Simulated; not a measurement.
Consider the formal exchange of groups at the Si–C bond: `CC(O)(F)[SiH2]F` + `S[SiH](Cl)Cl` → `F[SiH2][SiH](Cl)Cl` + `CC(O)(F)S`.

Program: an electronic-structure code. Geometries: PBE0-D4/def2-TZVP. ΔE: electronic, gas phase. CBS: MP2 limit from def2 TZ/QZ plus the TZ coupled-cluster correction, frozen cores. DFT in def2-TZVPP. B3LYP here is the variant with VWN-RPA as its local correlation; programs differ in this. One conformer a species, not always the lowest.

```csv
species,B3LYP energy (Eh)
`CC(O)(F)[SiH2]F`,-644.47775
`S[SiH](Cl)Cl`,-1609.53843
`F[SiH2][SiH](Cl)Cl`,-1601.35679
`CC(O)(F)S`,-652.62756
```

**Question.** Work out ΔE.

**Answer.** ΔE = (-1601.35679) + (-652.62756) − (-644.47775) − (-1609.53843) = 0.03183 Eh = +83.6 kJ/mol. CCSD(T)/CBS gives +88.0 kJ/mol.

Largest T1 diagnostic among the species: 0.012.

From PBE to PBE0 (25 % exact exchange), in def2-TZVPP and without D4, ΔE moves by +4.0 kJ/mol.

Wall times of runs on species here: CCSD(T)/def2-TZVPP single point (4 runs), 34 s to 6.9 min each. They ran on 2 to 4 threads of Arm Neoverse V2 or Intel Xeon at 2.6 GHz (where recorded). Some shared hosts; development build.
